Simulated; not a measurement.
Results of a calculation; reference values are marked as such.
Species: Rf X. Configuration: [Rn] 5f9 (the NIST ground configuration). Code: a radial shooting solver on a logarithmic mesh with Libxc functionals. Model: Dirac Kohn-Sham, PBE, spin-unpolarised, spherical densities, finite nucleus; open shells are shared between the two j in proportion to 2j + 1; Fermi nuclear charge, rms radius 5.95 fm (estimated from 0.836 A^(1/3) + 0.57 fm).

Radial electron density D(r) = 4 pi r^2 rho(r):

r (bohr)   D(r) (e/bohr)
0.0005558          23.00
0.0006419          27.47
0.0007413          32.68
0.0008561          38.71
0.0009887          45.63
0.001142           53.53
0.001319           62.43
0.001511           71.79
0.001745           82.66
0.002015           94.42
0.002327           106.9
0.002688           119.8
0.003104           132.7
0.003585           145.0
0.00414            156.1
0.004781           165.4
0.005521           172.0
0.006377           175.3
0.007364           175.2
0.008505           171.7
0.009822           165.7
0.01134            158.6
0.0131             152.7
0.01501            150.4
0.01733            153.2
0.02002            162.2
0.02312            176.2
0.0267             191.7
0.03083            203.7
0.03561            207.4
0.04113            200.7
0.0475             187.0
0.05485            173.9
0.06335            170.4
0.07316            180.1
0.08449            197.0
0.09758            207.3
0.1127             199.3
0.1301             174.0
0.1491             148.5
0.1722             137.3
0.1989             145.5
0.2297             157.0
0.2652             151.2
0.3063             123.6
0.3538             89.26
0.4086             66.34
0.4718             59.04
0.5449             58.04
0.6293             53.59
0.7268             44.28
0.8394             33.99
0.9694             25.50
1.119              18.65
1.293              12.55
1.481              7.522
1.711              3.595
1.976              1.355
2.282             0.3880
2.635            0.08046
3.043            0.01145
3.514           0.001059

D(r) has 4 maxima, at r = 0.00680, 0.0348, 0.0992, 0.239 bohr, and minima at 0.0151, 0.0614, 0.172 bohr, inside which lie 2.17, 10.71, 30.22 electrons.

Cost: the calculation behind this took 0.2 s (wall time) on one thread (processor not recorded).
